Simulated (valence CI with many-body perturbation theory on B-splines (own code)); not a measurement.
# Rn22+: one-electron terms

Computed by valence CI with perturbative core correlation (CI+MBPT): four valence electrons over a frozen Dirac-Fock core [Kr] 4d10 4f14, radial functions for each j: 11 s, 11 p, 10 d, 8 f, 5 g, 2 h, with the one-electron correlation potential Σ1 (screened to all orders), the two-electron term Σ2, the three-electron term Σ3, Breit, model QED; selected single and double excitations, second order for the rest, scaled by the run's own slope (own B-spline code, finite nucleus).

No measured levels were compared; by estimate levels hold to about 250 cm⁻¹ or 0.2 % of their energy and the worst to 1 %, as in measured heavy ions of charge 2 to 7. The list stops below the first excitations out of the core.

These are the spectroscopic orbitals of the CI (the correlating ones are not listed), shaped by the core and the other valence electrons. h is the expectation value of the core's Dirac-Fock operator, without the valence repulsion; Σ1 is computed up to l = 3 at one energy for each symmetry, that of its lowest orbital but kept below the first core excitation, so for empty shells it is not the orbital's own correlation shift; Breit and QED include the response of the core.

```csv
Orbital,h (hartree),Σ1 (cm⁻¹),Breit (cm⁻¹),QED (cm⁻¹),⟨r⟩ (bohr)
5s1/2,-28.495,-24000,5112,4337,0.7186
6s1/2,-16.838,-7526,2165,1829,1.224
7s1/2,-11.177,-3468,1106,948,1.859
8s1/2,-7.9711,-1934,653,560,2.622
9s1/2,-5.9742,-1201,419,359,3.515
10s1/2,-4.6448,-800,285,244,4.537
5p1/2,-26.432,-23111,7750,351,0.7418
6p1/2,-15.842,-7291,3279,146,1.272
7p1/2,-10.624,-3466,1723,77.9,1.927
8p1/2,-7.6327,-1964,1033,46.8,2.710
9p1/2,-5.752,-1232,669,30.3,3.623
10p1/2,-4.4912,-828,459,20.8,4.666
5p3/2,-24.755,-18314,3971,609,0.7958
6p3/2,-15.077,-6168,1743,266,1.340
7p3/2,-10.204,-3012,1056,144,2.009
8p3/2,-7.3765,-1733,640,87.3,2.806
9p3/2,-5.5841,-1098,418,57.0,3.734
10p3/2,-4.3752,-743,288,39.3,4.792
5d3/2,-21.502,-14530,2620,-174,0.8511
6d3/2,-13.471,-5356,1215,-80.2,1.438
7d3/2,-9.293,-2766,685,-45.1,2.145
8d3/2,-6.8088,-1645,426,-27.9,2.982
9d3/2,-5.2064,-1066,283,-18.5,3.949
5d5/2,-21.188,-13677,1625,-25.4,0.8661
6d5/2,-13.32,-5122,753,-12.0,1.456
7d5/2,-9.2069,-2659,435,-6.7,2.167
8d5/2,-6.755,-1585,270,-4.2,3.007
9d5/2,-5.1705,-1029,180,-2.8,3.977
5f5/2,-17.27,-9435,492,-121,0.9670
6f5/2,-11.378,-4251,273,-63.3,1.609
7f5/2,-8.0891,-2376,166,-37.6,2.376
8f5/2,-6.0504,-1480,108,-24.2,3.272
5f7/2,-17.196,-9216,90.1,-73.7,0.9726
6f7/2,-11.339,-4161,50.2,-39.0,1.616
7f7/2,-8.0666,-2326,31.5,-23.3,2.383
8f7/2,-6.0359,-1448,20.4,-15.0,3.280
5g7/2,-13.867,,43.1,-6.1,1.086
6g7/2,-9.6663,,27.2,-6.7,1.771
7g7/2,-7.0901,,16.0,-5.4,2.592
5g9/2,-13.866,,-43.2,0.3,1.086
6g9/2,-9.6644,,-42.9,-2.4,1.772
7g9/2,-7.0883,,-32.9,-2.5,2.593
6h9/2,-9.2968,,,,1.679
6h11/2,-9.2953,,,,1.679
```

Among the shells of the start configuration 5s2 5p2, Σ1 is largest in size for 5s1/2, where it is 0.38 % of h.

Lowest root of each symmetry, sizes in configuration state functions:

```json
{"J": "0", "Parity": "even", "Roots": "2", "Reference": "55", "Variational": "5319", "Second order": "57647", "Change by selected CI (cm⁻¹)": "-4373", "Change by second order (cm⁻¹)": "-5"}
{"J": "1", "Parity": "even", "Roots": "1", "Reference": "123", "Variational": "8571", "Second order": "132807", "Change by selected CI (cm⁻¹)": "-3475", "Change by second order (cm⁻¹)": "-13"}
{"J": "2", "Parity": "even", "Roots": "2", "Reference": "169", "Variational": "13757", "Second order": "256826", "Change by selected CI (cm⁻¹)": "-4009", "Change by second order (cm⁻¹)": "-18"}
{"J": "1", "Parity": "odd", "Roots": "1", "Reference": "107", "Variational": "12249", "Second order": "149933", "Change by selected CI (cm⁻¹)": "-5613", "Change by second order (cm⁻¹)": "-21"}
{"J": "2", "Parity": "odd", "Roots": "2", "Reference": "130", "Variational": "19059", "Second order": "201598", "Change by selected CI (cm⁻¹)": "-4072", "Change by second order (cm⁻¹)": "-20"}
```

The calculation behind this took 84 s (wall time) on one thread of Arm Neoverse V2. The host was shared with other jobs.
